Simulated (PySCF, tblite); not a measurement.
Isomers of C4H3FNOS (doublet state), one GFN2-xTB conformer each. Single-point energies are computed at B3LYP/pcH-1 (PySCF, gas phase, no added dispersion term), electronic only. GFN2-xTB treats the open shell by occupation alone, and not every SCF solution was tested for stability.

**Question.** Rank them by B3LYP/pcH-1 energy, lowest first (kJ/mol).
A. `[CH2:1]=[C:2]([C:3]#[N:4])[S@@:5](=[O:6])[CH:7][F:8]` (doublet state) with C1–C2–S5–O6 3°, C2–S5–C7–F8 84°
B. `[N:1]#[C:2][CH2:3][C:4](=[S:5])[O:6][CH:7][F:8]` (doublet state) with C2–C3–C4–S5 -112°, C3–C4–O6–C7 5°, C4–O6–C7–F8 1°

**Answer.** B (0.0), A (157.6).

GFN2-xTB itself gives, in the same order: 0.0, 153.4. Both levels put the same isomer lowest.

**Question.** What happens when harmonic zero-point energies from GFN2-xTB frequencies are added?

**Answer.** 
| SMILES | ZPE (kJ/mol) | electronic (kJ/mol) | with ZPE (kJ/mol) |
| --- | --- | --- | --- |
| N#CCC(=S)O[CH]F | 163.1 | 0.0 | 0.0 |
| C=C(C#N)[S@@](=O)[CH]F | 158.0 | 157.6 | 152.5 |

The zero-point energies span 5.1 kJ/mol. The order is unchanged.

Wall-clock times with 11 atoms in the input: PySCF (2 runs), 32 to 59 s each. They ran on one thread of AMD EPYC 9B45 or Arm Neoverse V2. Each time covers all that its run computed. The hosts were shared, so the times are rough.
